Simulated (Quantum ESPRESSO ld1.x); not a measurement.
All-electron atom: U I in [Rn] 5f3 6d1 7s2. Method: Dirac Kohn-Sham, BLYP, spin-unpolarised, spherical densities, point nucleus; open shells are shared between the two j in proportion to 2j + 1; speed of light set to 171.295 atomic units (1.25 times the physical value, a model run); computed with ld1.x of Quantum ESPRESSO 7.5.

Normalised radial functions P(r) = r R(r) (large component), r in bohr:

r	5f7/2
0.001436	0.0000
0.001685	0.0000
0.001978	0.0000
0.002321	0.0000
0.002724	0.0000
0.003222	0.0000
0.003781	0.0000
0.004437	0.0000
0.005207	0.0000
0.00611	0.0000
0.00717	0.0000
0.008415	0.0001
0.009954	0.0001
0.01168	0.0002
0.01371	0.0003
0.01609	0.0006
0.01888	0.0010
0.02215	0.0018
0.026	0.0031
0.03075	0.0055
0.03609	0.0093
0.04235	0.0155
0.0497	0.0252
0.05832	0.0401
0.06844	0.0621
0.08032	0.0934
0.09501	0.1381
0.1115	0.1927
0.1308	0.2571
0.1535	0.3257
0.1802	0.3883
0.2114	0.4307
0.2481	0.4359
0.2935	0.3847
0.3445	0.2725
0.4042	0.1005
0.4744	-0.1168
0.5567	-0.3534
0.6533	-0.5765
0.7666	-0.7536
0.9068	-0.8647
1.064	-0.8922
1.249	-0.8517
1.466	-0.7608
1.72	-0.6398
2.018	-0.5085
2.368	-0.3831
2.802	-0.2696
3.288	-0.1833
3.858	-0.1185
4.528	-0.0723
5.313	-0.0413
6.235	-0.0218
7.317	-0.0104
8.656	-0.0043
10.16	-0.0016
11.92	-0.0005
13.99	-0.0001

5f7/2: eigenvalue -5.031 eV, 1 radial node at r = 0.437 bohr, <r> = 1.43 bohr, 90 % of the charge inside 2.32 bohr.

Time and hardware: the run behind this took 1.7 s of wall time on one thread (processor not recorded).
